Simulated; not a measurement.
# Molecular dynamics of CH5Cl2Ga

The input (input.yaml):

```yaml
crystal:
  periodic: [false, false, false]
  atoms:
    - { symbol: Ga, position_ang: [-0.094153, -0.388941, 0.096442] }
    - { symbol: C, position_ang: [-0.034603, -0.026301, 2.192018] }
    - { symbol: H, position_ang: [-1.025703, 0.397423, 2.411069] }
    - { symbol: H, position_ang: [0.195573, -0.750005, 2.99678] }
    - { symbol: H, position_ang: [0.75279, 0.742153, 2.242732] }
    - { symbol: Cl, position_ang: [1.680498, 0.288157, -0.890583] }
    - { symbol: Cl, position_ang: [-2.040897, -0.033301, -0.717907] }
    - { symbol: H, position_ang: [0.077283, -2.04803, 0.582364] }
    - { symbol: H, position_ang: [0.058911, -1.340256, 1.441587] }
basis:
  gaussian: { orbitals: def2-SVP }
hamiltonian:
  xc: r2scan
md:
  timestep: 0.5
  n_steps: 200
  ensemble: nve
  temperature: 300.0
  initial_velocities: maxwell_boltzmann
  seed: 9055
```

Launched with:

```bash
$ dft run input.yaml --threads 4 --pin off --max-ram 5120MiB --backend cpu --events-out ev --progress --plain --runs-dir out
```

It starts at the highest image of a converged band. Of that band: Beside the main top the profile has a ripple of under 15 meV (maxima at images 1, 5), which may be a very shallow well or noise. Neighbouring images differ by up to 1.4 eV, so the band resolves the path poorly. A vibrational analysis at the climbing image gives one clearly imaginary mode, 1497i cm⁻¹: a first-order saddle point.

Output, in part (one step line in 4, the closing report, with atoms numbered from 0):

```
md step     0: t =     0.00 fs  T =   300.0 K  F+E_penalty+E_count = -78525.08905798 eV  E_kin = 0.271446 eV  conserved = -78524.81761198 eV  (28 SCF iters)
md step     4: t =     2.00 fs  T =   235.4 K  F+E_penalty+E_count = -78525.02979839 eV  E_kin = 0.212952 eV  conserved = -78524.81684627 eV  (31 SCF iters)
md step     8: t =     4.00 fs  T =   180.2 K  F+E_penalty+E_count = -78524.97990261 eV  E_kin = 0.163068 eV  conserved = -78524.81683464 eV  (32 SCF iters)
md step    12: t =     6.00 fs  T =   167.8 K  F+E_penalty+E_count = -78524.96862306 eV  E_kin = 0.151818 eV  conserved = -78524.81680495 eV  (32 SCF iters)
md step    16: t =     8.00 fs  T =   219.2 K  F+E_penalty+E_count = -78525.01464553 eV  E_kin = 0.198379 eV  conserved = -78524.81626634 eV  (32 SCF iters)
md step    20: t =    10.00 fs  T =   445.8 K  F+E_penalty+E_count = -78525.21999565 eV  E_kin = 0.403344 eV  conserved = -78524.81665183 eV  (32 SCF iters)
md step    24: t =    12.00 fs  T =   776.1 K  F+E_penalty+E_count = -78525.52075924 eV  E_kin = 0.702259 eV  conserved = -78524.81850067 eV  (29 SCF iters)
md step    28: t =    14.00 fs  T =   772.7 K  F+E_penalty+E_count = -78525.51908461 eV  E_kin = 0.699145 eV  conserved = -78524.81993963 eV  (29 SCF iters)
md step    32: t =    16.00 fs  T =   880.1 K  F+E_penalty+E_count = -78525.61482639 eV  E_kin = 0.796306 eV  conserved = -78524.81852079 eV  (31 SCF iters)
md step    36: t =    18.00 fs  T =  1208.1 K  F+E_penalty+E_count = -78525.91290958 eV  E_kin = 1.093114 eV  conserved = -78524.81979571 eV  (30 SCF iters)
md step    40: t =    20.00 fs  T =  1083.2 K  F+E_penalty+E_count = -78525.79684866 eV  E_kin = 0.980119 eV  conserved = -78524.81672984 eV  (30 SCF iters)
md step    44: t =    22.00 fs  T =  1186.9 K  F+E_penalty+E_count = -78525.89095492 eV  E_kin = 1.073953 eV  conserved = -78524.81700184 eV  (29 SCF iters)
md step    48: t =    24.00 fs  T =  1466.6 K  F+E_penalty+E_count = -78526.14636059 eV  E_kin = 1.327008 eV  conserved = -78524.81935237 eV  (29 SCF iters)
md step    52: t =    26.00 fs  T =  1321.0 K  F+E_penalty+E_count = -78526.01497174 eV  E_kin = 1.195249 eV  conserved = -78524.81972245 eV  (30 SCF iters)
md step    56: t =    28.00 fs  T =  1284.5 K  F+E_penalty+E_count = -78525.97985276 eV  E_kin = 1.162284 eV  conserved = -78524.81756924 eV  (30 SCF iters)
md step    60: t =    30.00 fs  T =  1619.4 K  F+E_penalty+E_count = -78526.28540771 eV  E_kin = 1.465293 eV  conserved = -78524.82011483 eV  (30 SCF iters)
md step    64: t =    32.00 fs  T =  1439.6 K  F+E_penalty+E_count = -78526.11953549 eV  E_kin = 1.302574 eV  conserved = -78524.81696125 eV  (29 SCF iters)
md step    68: t =    34.00 fs  T =  1479.9 K  F+E_penalty+E_count = -78526.15523195 eV  E_kin = 1.339008 eV  conserved = -78524.81622372 eV  (29 SCF iters)
md step    72: t =    36.00 fs  T =  1855.4 K  F+E_penalty+E_count = -78526.50022734 eV  E_kin = 1.678829 eV  conserved = -78524.82139849 eV  (29 SCF iters)
md step    76: t =    38.00 fs  T =  1755.8 K  F+E_penalty+E_count = -78526.40343148 eV  E_kin = 1.588726 eV  conserved = -78524.81470588 eV  (29 SCF iters)
md step    80: t =    40.00 fs  T =  2088.6 K  F+E_penalty+E_count = -78526.71275755 eV  E_kin = 1.889809 eV  conserved = -78524.82294813 eV  (30 SCF iters)
md step    84: t =    42.00 fs  T =  1883.3 K  F+E_penalty+E_count = -78526.52173609 eV  E_kin = 1.704023 eV  conserved = -78524.81771290 eV  (29 SCF iters)
md step    88: t =    44.00 fs  T =  1669.6 K  F+E_penalty+E_count = -78526.32658471 eV  E_kin = 1.510648 eV  conserved = -78524.81593691 eV  (31 SCF iters)
md step    92: t =    46.00 fs  T =  1974.1 K  F+E_penalty+E_count = -78526.60428231 eV  E_kin = 1.786241 eV  conserved = -78524.81804172 eV  (31 SCF iters)
md step    96: t =    48.00 fs  T =  2182.9 K  F+E_penalty+E_count = -78526.79759610 eV  E_kin = 1.975161 eV  conserved = -78524.82243505 eV  (29 SCF iters)
md step   100: t =    50.00 fs  T =  1974.7 K  F+E_penalty+E_count = -78526.60351228 eV  E_kin = 1.786719 eV  conserved = -78524.81679374 eV  (29 SCF iters)
md step   104: t =    52.00 fs  T =  2051.3 K  F+E_penalty+E_count = -78526.67577930 eV  E_kin = 1.856054 eV  conserved = -78524.81972482 eV  (30 SCF iters)
md step   108: t =    54.00 fs  T =  1785.8 K  F+E_penalty+E_count = -78526.43304587 eV  E_kin = 1.615797 eV  conserved = -78524.81724910 eV  (31 SCF iters)
md step   112: t =    56.00 fs  T =  1700.9 K  F+E_penalty+E_count = -78526.35620603 eV  E_kin = 1.538989 eV  conserved = -78524.81721696 eV  (31 SCF iters)
md step   116: t =    58.00 fs  T =  1744.3 K  F+E_penalty+E_count = -78526.39906126 eV  E_kin = 1.578266 eV  conserved = -78524.82079491 eV  (30 SCF iters)
md step   120: t =    60.00 fs  T =  1414.7 K  F+E_penalty+E_count = -78526.09509668 eV  E_kin = 1.280025 eV  conserved = -78524.81507165 eV  (31 SCF iters)
md step   124: t =    62.00 fs  T =  1549.8 K  F+E_penalty+E_count = -78526.22295751 eV  E_kin = 1.402249 eV  conserved = -78524.82070852 eV  (31 SCF iters)
md step   128: t =    64.00 fs  T =  1528.8 K  F+E_penalty+E_count = -78526.20160542 eV  E_kin = 1.383320 eV  conserved = -78524.81828541 eV  (31 SCF iters)
md step   132: t =    66.00 fs  T =  1429.4 K  F+E_penalty+E_count = -78526.11125531 eV  E_kin = 1.293389 eV  conserved = -78524.81786662 eV  (31 SCF iters)
md step   136: t =    68.00 fs  T =  1446.6 K  F+E_penalty+E_count = -78526.12597782 eV  E_kin = 1.308872 eV  conserved = -78524.81710604 eV  (29 SCF iters)
md step   140: t =    70.00 fs  T =  1639.1 K  F+E_penalty+E_count = -78526.30321317 eV  E_kin = 1.483127 eV  conserved = -78524.82008622 eV  (31 SCF iters)
md step   144: t =    72.00 fs  T =  1717.3 K  F+E_penalty+E_count = -78526.37239574 eV  E_kin = 1.553887 eV  conserved = -78524.81850849 eV  (30 SCF iters)
md step   148: t =    74.00 fs  T =  1808.5 K  F+E_penalty+E_count = -78526.45516050 eV  E_kin = 1.636382 eV  conserved = -78524.81877876 eV  (30 SCF iters)
md step   152: t =    76.00 fs  T =  1727.7 K  F+E_penalty+E_count = -78526.38173423 eV  E_kin = 1.563239 eV  conserved = -78524.81849555 eV  (30 SCF iters)
md step   156: t =    78.00 fs  T =  1661.4 K  F+E_penalty+E_count = -78526.31983941 eV  E_kin = 1.503238 eV  conserved = -78524.81660148 eV  (29 SCF iters)
md step   160: t =    80.00 fs  T =  1900.5 K  F+E_penalty+E_count = -78526.53872066 eV  E_kin = 1.719597 eV  conserved = -78524.81912407 eV  (30 SCF iters)
md step   164: t =    82.00 fs  T =  2105.0 K  F+E_penalty+E_count = -78526.72284416 eV  E_kin = 1.904687 eV  conserved = -78524.81815765 eV  (29 SCF iters)
md step   168: t =    84.00 fs  T =  2203.3 K  F+E_penalty+E_count = -78526.81343951 eV  E_kin = 1.993584 eV  conserved = -78524.81985555 eV  (29 SCF iters)
md step   172: t =    86.00 fs  T =  2130.2 K  F+E_penalty+E_count = -78526.74539127 eV  E_kin = 1.927477 eV  conserved = -78524.81791459 eV  (29 SCF iters)
md step   176: t =    88.00 fs  T =  2119.5 K  F+E_penalty+E_count = -78526.73649998 eV  E_kin = 1.917749 eV  conserved = -78524.81875114 eV  (29 SCF iters)
md step   180: t =    90.00 fs  T =  1987.2 K  F+E_penalty+E_count = -78526.61586611 eV  E_kin = 1.798051 eV  conserved = -78524.81781467 eV  (30 SCF iters)
md step   184: t =    92.00 fs  T =  1912.1 K  F+E_penalty+E_count = -78526.54837463 eV  E_kin = 1.730093 eV  conserved = -78524.81828185 eV  (31 SCF iters)
md step   188: t =    94.00 fs  T =  1817.2 K  F+E_penalty+E_count = -78526.46421455 eV  E_kin = 1.644231 eV  conserved = -78524.81998384 eV  (29 SCF iters)
md step   192: t =    96.00 fs  T =  1631.6 K  F+E_penalty+E_count = -78526.29220883 eV  E_kin = 1.476260 eV  conserved = -78524.81594852 eV  (30 SCF iters)
md step   196: t =    98.00 fs  T =  1799.3 K  F+E_penalty+E_count = -78526.44875131 eV  E_kin = 1.628072 eV  conserved = -78524.82067971 eV  (29 SCF iters)
md step   200: t =   100.00 fs  T =  1583.0 K  F+E_penalty+E_count = -78526.25047442 eV  E_kin = 1.432345 eV  conserved = -78524.81812972 eV  (29 SCF iters)
Total energy: -78526.25048667 eV, -2885.7864783809 hartree
Atom 0 at    -0.130310    -0.838271    -0.477309 Å, force     1.260684    -0.428751    -1.187343 eV/Å
Atom 1 at     0.220801     0.737828     3.800512 Å, force     0.830775     1.266165    -0.591645 eV/Å
Atom 2 at    -0.620070     0.111478     3.315065 Å, force     1.283904     0.698829     1.029705 eV/Å
Atom 3 at     0.570842     1.529932     2.983292 Å, force    -0.689818    -1.521191     1.635696 eV/Å
Atom 4 at     1.167815     0.164776     4.130602 Å, force    -1.518970     0.403710    -0.701759 eV/Å
Atom 5 at     1.470478     0.543387    -0.583925 Å, force     0.701237     0.296707     0.422541 eV/Å
Atom 6 at    -1.875557     0.222283    -0.560758 Å, force    -1.925893     0.777392     0.377529 eV/Å
Atom 7 at     0.082682    -2.119964    -1.281488 Å, force    -0.030679    -0.630091     0.433469 eV/Å
Atom 8 at    -0.113450     1.325317     4.735435 Å, force     0.088759    -0.862770    -1.418192 eV/Å
Dipole moment:    -0.041643    -0.401262     0.209447 e Å
```

All steps were run. The conserved energy stayed within 0.6 meV per atom of its start (net change -0.058 meV per atom), so the integration is sound. The kinetic energy rose, since the run started high on the potential surface and went downhill. It ends in pieces (CH4 + Cl2GaH), so much of that is their flight and rotation, not heat. A run of 0.1 ps of so small a system gives no equilibrium averages. The orbitals stay closed-shell, which can raise the energy where a bond breaks towards radicals; this wasn't checked here.

Between its relaxed ends the band would form Ga1–H8, C2–H9 and break Ga1–C2, H8–H9. These pairs go: Ga1–H8 1.74 → 1.53 Å, C2–H9 1.52 → 1.15 Å, Ga1–C2 2.13 → 4.57 Å, H8–H9 1.11 → 6.94 Å. In the last frame they stand as after the step (other bonds may differ from the relaxed reactants and products). Also parted: Ga1–H9 1.65 → 5.64 Å. It ends as CH4 + Cl2GaH. Pairs count as bonded within 1.25 times the sum of covalent radii (0.12 Å more for H–H).

Last frame:

```xyz
9
Properties=species:S:1:pos:R:3
Ga -0.130 -0.838 -0.477
C 0.221 0.738 3.800
H -0.620 0.112 3.315
H 0.571 1.530 2.983
H 1.168 0.165 4.131
Cl 1.470 0.543 -0.584
Cl -1.876 0.222 -0.561
H 0.083 -2.120 -1.282
H -0.113 1.325 4.735
```

Run time: 9 min on 4 threads of Arm Neoverse V1 (shared host), peak memory 0.19 GiB.
